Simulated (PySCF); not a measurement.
## Effect of structural changes

The calculation used TDA wB97X-D/aug-cc-pVDZ excited states, vertical, gas phase (PySCF). Geometry: PBE0-D3(BJ)/def2-SVP.

Each molecule in one low-energy conformer.

Scalar relativity is left out, which matters for the atoms heavier than Zn.

How does the vertical S1–T1 gap change along this series?
- Fc1ccc2[nH]ccc2c1 (H on C replaced by F)
- Brc1ccc2[nH]ccc2c1 (H on C replaced by Br)
- Cc1ccc2[nH]ccc2c1 (H on C replaced by CH3)


| molecule | S1 (eV) | S1 from | f(S1) | T1 (eV) | T1 from | S1 − T1 (eV) | S0–T1 spin-orbit coupling (cm⁻¹) | S1–T1 spin-orbit coupling (cm⁻¹) |
| --- | --- | --- | --- | --- | --- | --- | --- | --- |
| Fc1ccc2[nH]ccc2c1 | 4.98 | HOMO−1→LUMO+1 | 0.053 | 3.57 | HOMO→LUMO+1 | 1.40 | 0.06 | 0.07 |
| Brc1ccc2[nH]ccc2c1 | 4.90 | HOMO−1→LUMO+1 | 0.033 | 3.56 | HOMO→LUMO+1 | 1.34 | 0.68 | 0.24 |
| Cc1ccc2[nH]ccc2c1 | 4.98 | HOMO−1→LUMO+3 | 0.034 | 3.58 | HOMO→LUMO+3 | 1.39 | 0.08 | 0.07 |

The vertical S1–T1 gap is lowest for Brc1ccc2[nH]ccc2c1 and highest for Fc1ccc2[nH]ccc2c1.

Time and hardware: 3 timed runs behind this (inputs of 16 to 19 atoms) took 1.9 to 2.1 min of wall time each, on one thread of various Arm Neoverse and Intel Xeon processors. The hosts were shared, so the times are rough.
